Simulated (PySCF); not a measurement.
Here is a job for PySCF.
```python
from pyscf import gto, scf, dft

mol = gto.M(
    atom='''
Se    0.000000    0.000000    0.000000
''',
    basis='6-31g',
    charge=1,
    spin=3,
    verbose=4,
)

mf = dft.UKS(mol)
mf.xc = 'b3lyp'
mf.kernel()
```

Task: What does this run give for the HOMO energy, <S^2>, total energy, number of basis functions?

Result: 
| Quantity | Result |
|---|---|
| HOMO energy | -17.31 eV |
| <S^2> | 3.750 |
| total energy | -2400.8050 Eh |
| number of basis functions | 27 |

These values belong to the state on which the SCF converged, which isn't shown to be the lowest.
